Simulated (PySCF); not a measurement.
# UHF on Po⁻ (polonium, charge -1)

Configuration: [Xe] 4f14 5d10 6s2 6p5, 2P determinant. All numbers are calculated (PySCF 2.14, a scalar-relativistic core potential, in aug-cc-pwCVQZ-PP with ECP60MDF (10s10p8d6f4g1h, 169 functions)).

- Total energy: -236.760547 hartree
- One-electron energy: -418.3498 hartree
- Hartree (Coulomb) energy: 198.9406 hartree
- Exchange energy: -17.3513 hartree
- ⟨S²⟩: 0.7624
- ⟨L²⟩: 2.054
- Sum of ⟨r⟩: 39.07 bohr
- Sum of ⟨r²⟩: 91.35 bohr²
- Traceless quadrupole moment −½Σ⟨3z² − r²⟩ along its main axis: 4.69 e·bohr²
- Time after the integrals: 11 s of wall time on 2 threads of Neoverse-V1 (shared host)

| shell | electrons | mean orbital energy (hartree) | spread (hartree) | rms radius, mean of both spins (bohr) |
| --- | --- | --- | --- | --- |
| 5s α | 1 | -6.98789 | 0 | 0.875 |
| 5s β | 1 | -6.98264 | 0 | 0.875 |
| 5p α | 3 | -4.42412 | 0.01408 | 0.990 |
| 5p β | 3 | -4.42013 | 0.00174 | 0.990 |
| 5d α | 5 | -1.31129 | 0.01826 | 1.26 |
| 5d β | 5 | -1.30602 | 0.00811 | 1.26 |
| 6s α | 1 | -0.60474 | 0 | 2.32 |
| 6s β | 1 | -0.53287 | 0 | 2.32 |
| 6p α | 3 | -0.10243 | 0.04791 | 3.39 |
| 6p β | 2 | -0.06828 | 0 | 3.39 |

Energies and moments cover only the electrons outside the core potential. Spin-orbit coupling, absent here, splits the open shell strongly.
